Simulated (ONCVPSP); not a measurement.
**Building the ONCV potential for phosphorus (P) (LDA (Perdew-Wang 92), scalar-relativistic).**

```json
{
  "Element": "phosphorus (P)",
  "Generator": "ONCVPSP 4.0.1",
  "Type": "optimised norm-conserving Vanderbilt (ONCV)",
  "Functional": "LDA (Perdew-Wang 92)",
  "Relativity": "scalar-relativistic",
  "Frozen core": "[Ne]",
  "Valence charge": "5",
  "Reference configuration": "3s2 3p3",
  "Partial waves": "3s: rc 1.15 bohr, ncon 4, nbas 7, qcut 4.9 1/bohr, 1 projector; 3p: rc 1.70 bohr, ncon 4, nbas 8, qcut 4.4 1/bohr, 3 projectors, debl 1.5 Ha; d scattering state at 0.2 Ha: rc 1.85 bohr, ncon 4, nbas 7, qcut 5.6 1/bohr, 2 projectors, debl 2.1 Ha",
  "Local potential": "polynomial inside 0.85 bohr (lpopt 5, dvloc0 -1 Ha)",
  "Core correction": "none"
}
```

All-electron outer shells of the reference configuration (LDA (PZ), scalar-relativistic, ld1.x):

| shell | level (eV) | outermost node (bohr) | outermost maximum (bohr) |
| --- | --- | --- | --- |
| 2s | -173.14 | 0.14 | 0.42 |
| 2p | -124.52 | – | 0.35 |
| 3s | -14.02 | 0.66 | 1.56 |
| 3p | -5.60 | 0.64 | 1.83 |

(1) Is a potential produced?

## Answers

(1) No. ONCVPSP 4.0.1 stopped with "optimize: ERROR ps0norm > uunorm, code will stop": the continuity conditions at rc already need more norm inside rc than the all-electron wave has, so norm conservation cannot be met. It happened in the s channel.

Time and hardware: the ONCVPSP run behind this lasted 0.18 s of wall time on one thread (processor not recorded).
